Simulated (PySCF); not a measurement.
**A series of related molecules**

The calculation used PySCF 2.14.0, TDDFT wB97X-D/aug-cc-pVDZ circular dichroism and optical rotation, one conformer, gas phase. Geometry: GFN2-xTB.

Each molecule in one low-energy conformer. The parent is C#C[C@@H](Br)[C@@H](F)C=C.

The molecule is flexible and this is one conformer; a measurement averages over conformers. The calculation is non-relativistic, which matters for the atoms heavier than Zn.

Q: How does the specific rotation at 589.3 nm (origin-invariant length gauge) change along this series?
- C#C[C@@H](Br)[C@@H](F)C=C (base)
- C#C[C@@H](Br)[C@H](F)C=C (diastereomer)

A: 
| molecule | [α]589 (deg dm⁻¹ (g/mL)⁻¹) | S1 (eV) | R(S1), velocity form (10⁻⁴⁰ esu² cm²) |
| --- | --- | --- | --- |
| C#C[C@@H](Br)[C@@H](F)C=C | +37.3 | 5.55 | +0.9 |
| C#C[C@@H](Br)[C@H](F)C=C | -79.9 | 5.49 | +1.4 |

The specific rotation at 589.3 nm (origin-invariant length gauge) is lowest for C#C[C@@H](Br)[C@H](F)C=C and highest for C#C[C@@H](Br)[C@@H](F)C=C.

Of two timed runs behind this (inputs of 14 atoms), the shorter needed 3.1 min of wall time and the longer 3.2 min, on one thread of Arm Neoverse V1. The hosts were shared with other jobs, which can slow a run.
